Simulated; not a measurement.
Pa+, configuration [Rn] 5f2 7s2. Calculated with a radial shooting solver on a logarithmic mesh with Libxc functionals: scalar-relativistic Kohn-Sham, PBE, spin-unpolarised, spherical densities, finite nucleus; Fermi nuclear charge, rms radius 5.6995 fm.

Normalised radial functions P(r) = r R(r), r in bohr:

| r | 5s | 6s | 7s |
|---|---|---|---|
| 0.001216 | 0.1602 | 0.0716 | 0.0267 |
| 0.001674 | 0.1930 | 0.0863 | 0.0321 |
| 0.002288 | 0.2265 | 0.1013 | 0.0377 |
| 0.00315 | 0.2584 | 0.1156 | 0.0430 |
| 0.004304 | 0.2804 | 0.1254 | 0.0467 |
| 0.005927 | 0.2825 | 0.1263 | 0.0470 |
| 0.008097 | 0.2496 | 0.1115 | 0.0415 |
| 0.01115 | 0.1632 | 0.0728 | 0.0271 |
| 0.01536 | 0.0130 | 0.0056 | 0.0021 |
| 0.02098 | -0.1812 | -0.0813 | -0.0303 |
| 0.02889 | -0.3681 | -0.1647 | -0.0613 |
| 0.03947 | -0.4236 | -0.1889 | -0.0703 |
| 0.05435 | -0.2230 | -0.0982 | -0.0364 |
| 0.07485 | 0.2242 | 0.1024 | 0.0383 |
| 0.1023 | 0.5871 | 0.2621 | 0.0976 |
| 0.1408 | 0.3911 | 0.1663 | 0.0614 |
| 0.1924 | -0.3789 | -0.1821 | -0.0686 |
| 0.2649 | -0.8646 | -0.3717 | -0.1373 |
| 0.3648 | -0.1635 | -0.0010 | 0.0041 |
| 0.4984 | 1.0564 | 0.5021 | 0.1874 |
| 0.6864 | 1.4597 | 0.3443 | 0.1082 |
| 0.9377 | 0.8854 | -0.4350 | -0.1892 |
| 1.291 | 0.2626 | -0.9715 | -0.3007 |
| 1.764 | 0.0381 | -0.8112 | -0.0144 |
| 2.43 | 0.0020 | -0.3598 | 0.4201 |
| 3.346 | 0.0000 | -0.0848 | 0.6113 |
| 4.571 | 0.0000 | -0.0101 | 0.4709 |
| 6.295 | 0.0000 | -0.0004 | 0.2049 |
| 8.6 | 0.0000 | 0.0000 | 0.0485 |
| 11.84 | 0.0000 | 0.0000 | 0.0048 |

5s: eigenvalue -301.47 eV, 4 radial nodes at r = 0.0157, 0.0646, 0.167, 0.380 bohr, <r> = 0.682 bohr, 90 % of the charge inside 0.963 bohr. 6s: eigenvalue -52.896 eV, 5 radial nodes at r = 0.0157, 0.0644, 0.165, 0.365, 0.797 bohr, <r> = 1.51 bohr, 90 % of the charge inside 2.14 bohr. 7s: eigenvalue -9.733 eV, 6 radial nodes at r = 0.0157, 0.0643, 0.165, 0.363, 0.774, 1.78 bohr, <r> = 3.76 bohr, 90 % of the charge inside 5.38 bohr.

The calculation behind this took 0.24 s on one thread (processor not recorded).
